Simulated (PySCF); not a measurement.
Isomers C7H8N2:

A. SMILES CCc1ccc(C#N)[nH]1
B. `N#CC1=N[C@@H]1C1CCC1`
C. `N(/C)=C\c1ccccn1`
D. SMILES C/N=C\c1ccncc1

Spectrum 1. ¹H NMR (400 MHz, computed): δ 9.12 (d, 2H), 8.81 (s, 1H), 7.19 (d, 2H), 3.81 (s, 3H). ¹³C{¹H} NMR (computed): δ 164.7 (CH), 156.4 (CH), 145.1 (C), 126.9 (CH), 43.2 (CH3).

Spectrum 2. ¹H NMR (400 MHz, computed): δ 7.65 (br s, 1H), 7.02 (m, 1H), 6.23 (m, 1H), 2.65 (q, 2H), 1.23 (t, 3H). ¹³C{¹H} NMR (computed): δ 143.5 (C), 128.8 (CH), 119.1 (C), 112.7 (CH), 104.2 (C), 26.4 (CH2), 20.4 (CH3).

Spectrum 3. ¹H NMR (400 MHz, computed): δ 8.95 (d, 1H), 8.60 (d, 1H), 8.56 (s, 1H), 8.01 (m, 1H), 7.37 (m, 1H), 4.00 (s, 3H). ¹³C{¹H} NMR (computed): δ 169.8 (CH), 160.5 (C), 154.8 (CH), 141.8 (CH), 129.3 (CH), 127.6 (CH), 51.8 (CH3).

Spectrum 4. ¹H NMR (400 MHz, computed): δ 3.08 (m, 1H), 2.29 (m, 1H), 2.28 (m, 1H), 2.09 (m, 1H), 1.90 (m, 1H), 1.85 (m, 1H), 1.56 (m, 1H), 1.10 (m, 1H). ¹³C{¹H} NMR (computed): δ 179.2 (C), 115.4 (C), 46.8 (CH), 34.7 (CH), 25.1 (CH2), 22.8 (CH2), 16.9 (CH2).

[PySCF 2.14.0 with density-fitted response routines: GFN2-xTB structure; NMR shieldings at PBE0/pcSseg-1/GIAO; a single conformation; no solvent; non-relativistic; fast rotation and ring inversion assumed for equivalent nuclei]

Scale: ¹H and ¹³C against TMS (reference shieldings calculated alike). Where no couplings were computed, multiplicities follow the n + 1 count of equivalent neighbours, and m marks all less simple cases (inequivalent or close neighbours, rings, F or P nearby). Shifts are as computed. Against solution values, carbons near 30 ppm lie about +3 ppm off and those near 130 ppm about +5 ppm. Of 1211 compounds with measured shifts, 218 miss one by over three times the rms of a fit or turn the order of signals round; such compounds aren't used in these exercises. OH and NH positions are gas-phase values without hydrogen bonding to other molecules.

Task: Which spectrum belongs to which compound?

Result: 1–D, 2–A, 3–C, 4–B.

- Spectrum 1 (D): 5 ¹³C signals; δC 156.4 is an aromatic CH next to a ring nitrogen; δC 126.9 is an aromatic CH.
- Spectrum 2 (A): 7 ¹³C signals; δC 128.8 is an aromatic CH; δC 119.1 is a nitrile carbon.
- Spectrum 3 (C): 7 ¹³C signals; δC 154.8 is an aromatic CH next to a ring nitrogen; δC 129.3 is an aromatic CH.
- Spectrum 4 (B): 7 ¹³C signals; δC 115.4 is a nitrile carbon; δC 46.8 is a three-membered-ring carbon.

Cost: 4 timed runs behind this (PBE0/pcSseg-1 NMR shielding; inputs of 17 atoms) took 22 to 69 s of wall time each, on one thread of AMD EPYC (where recorded). Some hosts were shared, so the times are rough.
